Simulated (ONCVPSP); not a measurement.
## Pd (Z = 46): ONCV pseudisation with PBE, scalar-relativistic reference atom.

Input for ONCVPSP 4.0.1:

```
# ATOM AND REFERENCE CONFIGURATION
# atsym  z   nc   nv     iexc    psfile
  Pd 46.00    7    2        4      upf
#
#   n    l    f
    1    0    2.00
    2    0    2.00
    2    1    6.00
    3    0    2.00
    3    1    6.00
    3    2   10.00
    4    0    2.00
    4    1    6.00
    4    2    9.50
#
# PSEUDOPOTENTIAL AND OPTIMIZATION
# lmax
    2
#
#   l,   rc,      ep,       ncon, nbas, qcut
    0    1.40    0.16    4    7    4.20
    1    1.50    0.00    4    8   10.30
    2    1.15    0.00    4    7    8.90
#
# LOCAL POTENTIAL
# lloc, lpopt,  rc(5),   dvloc0
    2    5    1.15    0.00
#
# VANDERBILT-KLEINMAN-BYLANDER PROJECTORs
# l, nproj, debl
    0    2    3.70
    1    2    2.20
    2    0    3.90
#
# MODEL CORE CHARGE
# icmod, fcfact, rcfact
    2    0.15    0.75
#
# LOG DERIVATIVE ANALYSIS
# epsh1, epsh2, depsh
   -4.00    5.00    0.02
#
# OUTPUT GRID
# rlmax, drl
    6.00    0.01
#
# TEST CONFIGURATIONS
# ncnf
    4
# nvcnf
#   n    l    f
    2
    4    1    6.00
    4    2   10.00
#
    2
    4    1    6.00
    4    2    9.00
#
    2
    4    1    6.00
    4    2    8.00
#
    3
    4    1    6.00
    4    2    9.00
    5    1    1.00
#
```

Command:

```bash
oncvpsp.x < Pd.dat > Pd.out
```

The program printed (shortened: citation, most of the input echo, consistency checks and plot data are left out):

```
ONCVPSP  (Optimized Norm-Conservinng Vanderbilt PSeudopotential)
scalar-relativistic version 4.0.1

#   n    l    f        energy (Ha)
    1    0    2.00    -8.8829173E+02
    2    0    2.00    -1.2985587E+02
    2    1    6.00    -1.1644005E+02
    3    0    2.00    -2.3569733E+01
    3    1    6.00    -1.9160008E+01
    3    2   10.00    -1.2156986E+01
    4    0    2.00    -3.3308234E+00
    4    1    6.00    -2.0753476E+00
    4    2    9.50    -3.3104821E-01

Reference configufation results
  iterations    29
  all-electron total energy (Ha)   -5.04577255D+03

Begin loop to  construct optimized pseudo wave functions
and semi-local pseudopoentials for all angular momenta

   Wellstate for l =  0  n =  6
     eigenvalue =   0.1600
     asymptotic potential =   0.6600
     half-point radius =  7.9653

   Wellstate for l =  0  n =  7
     eigenvalue =   3.8600
     asymptotic potential =   4.3600
     half-point radius =  3.0600

Calculating optimized projector #   1

 for l=   0

    Fraction of norm inside rc  0.021044
    Optimizing pswf for qcut=   4.19 a_B^-1,  ecut=   8.76 Ha

optimize: ERROR ps0norm > uunorm, code will stop
```

The run stopped because the continuity conditions at rc already need more norm inside rc than the all-electron wave has, so norm conservation cannot be met.

The run took about 0.43 s on one core of a shared server CPU.
